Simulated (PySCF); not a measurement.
Species: C3H6B2O.
Bonds: B1–O2, O2–B3, B3–C4, C4–C5 (triple), C5–C6. Hydrogens: H7, H8 on B1; H9 on B3; H10, H11, H12 on C6.

Computed by this run: PBE0-D3(BJ)/def2-SVP geometry optimisation, gas phase in PySCF; density fitting, grid level 1; the optimiser is geomeTRIC in internal coordinates, started from a GFN2-xTB structure with every atom displaced at random (about 0.01 Å).

Step 3: E = -6595.9326 eV
```
atom  x, y, z in Å  |  force x, y, z in eV/Å
B1      3.0540    0.4763    0.6177   -0.110   0.075  -0.229
O2      2.0725   -0.0614   -0.1074    0.205   0.024   0.004
B3      1.0633   -0.5973   -0.8108    0.059   0.094   0.092
C4     -0.3606   -0.3563   -0.3450   -0.614   0.099   0.217
C5     -1.5021   -0.1528    0.0488    0.357  -0.105  -0.197
C6     -2.8653    0.0748    0.4885    0.063  -0.032   0.111
H7      3.4421    1.5916    0.3333   -0.028  -0.079   0.039
H8      3.5235   -0.1719    1.5175    0.070  -0.056   0.129
H9      1.3266   -1.2471   -1.7920    0.030  -0.044  -0.052
H10    -3.4619   -0.8463    0.4072   -0.021  -0.016  -0.007
H11    -3.3465    0.8413   -0.1336   -0.046   0.065  -0.086
H12    -2.9072    0.4215    1.5337    0.035  -0.025  -0.022
```

Step 4: E = -6595.9381 eV
```
atom  x, y, z in Å  |  force x, y, z in eV/Å
B1      3.1312    0.4654    0.5938   -0.168   0.052  -0.146
O2      2.1045   -0.0445   -0.0878   -0.034   0.067   0.093
B3      1.0514   -0.5535   -0.7472    0.160  -0.025  -0.075
C4     -0.3757   -0.3179   -0.2824   -0.075   0.049   0.096
C5     -1.5378   -0.1561    0.0537    0.055   0.036   0.019
C6     -2.9106    0.0565    0.4660   -0.004  -0.030   0.060
H7      3.5329    1.5699    0.2947    0.006  -0.050   0.019
H8      3.6138   -0.1934    1.4807    0.079  -0.046   0.085
H9      1.2859   -1.2074   -1.7340   -0.002  -0.058  -0.073
H10    -3.4992   -0.8694    0.3755   -0.011  -0.004  -0.009
H11    -3.3876    0.8202   -0.1654   -0.026   0.028  -0.055
H12    -2.9705    0.4028    1.5102    0.021  -0.020  -0.013
```

**Question.** Estimate the geometry and energy of step 5. (The exact step hangs on the optimiser's Hessian estimate; all steps are aligned on step 4, rigid shifts and turns removed.)

**Answer.** E = -6595.9407 eV, largest force 0.079 eV/Å
```
atom  x, y, z in Å  |  force x, y, z in eV/Å
B1      3.1088    0.4691    0.6007   -0.037  -0.015  -0.068
O2      2.0960   -0.0479   -0.0930   -0.009   0.016   0.030
B3      1.0557   -0.5644   -0.7659    0.037  -0.003  -0.013
C4     -0.3719   -0.3242   -0.2953   -0.035   0.019   0.037
C5     -1.5283   -0.1521    0.0551    0.033   0.002  -0.014
C6     -2.9000    0.0612    0.4725   -0.002  -0.001   0.015
H7      3.5098    1.5725    0.3041    0.004   0.000   0.017
H8      3.5953   -0.1876    1.4927    0.013   0.000   0.024
H9      1.2962   -1.2208   -1.7528   -0.004  -0.010  -0.010
H10    -3.4895   -0.8645    0.3831   -0.001  -0.001  -0.005
H11    -3.3793    0.8249   -0.1600   -0.003  -0.001  -0.010
H12    -2.9545    0.4063    1.5167    0.005  -0.006  -0.002
```

The energy changes by -0.0027 eV. The first-order estimate −F·Δx gives -0.0049 eV and the mean of the old and new forces, exact on a quadratic surface, -0.0027 eV. The step makes an angle of 79° with the force vector and moves no atom by more than 0.025 Å.

The cost below is that of the whole optimisation. On Arm Neoverse V2, one thread (shared host), this took 23 s and 0.46 GiB of memory at its peak.
